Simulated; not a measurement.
Spin polarisation of the 5f12 shell in the fermium ion Fm+. Start: [Rn] 5f(up 6, down 6) 7s(up 0.5, down 0.5); electrons of 5f are moved from spin down to spin up, other shells keep equal spins. Method: scalar-relativistic Kohn-Sham, BLYP, spin-polarised, spherical densities, point nucleus; computed with a radial shooting solver on a logarithmic mesh with Libxc functionals.

moment (Bohr magnetons)  E - E(0) (eV)  e(5f up) (eV)  e(5f down) (eV)  7s down minus up (eV)
0                                0.000        -11.597          -11.597                  0.000
0.5                             -0.035        -11.735          -11.454                  0.024
1                               -0.140        -11.869          -11.308                  0.048
1.5                             -0.316        -11.999          -11.157                  0.073
2                               -0.561        -12.125          -11.003                  0.097

At moment 2 the spin-polarisation energy is -0.561 eV and the 5f exchange splitting 1.122 eV, that is 0.561 eV per Bohr magneton; E = -I m^2/4 would give I = 0.561 eV.

Time and hardware: 5 timed runs behind this took 0.32 to 0.37 s of wall time each (median 0.33 s), on one thread (processor not recorded).
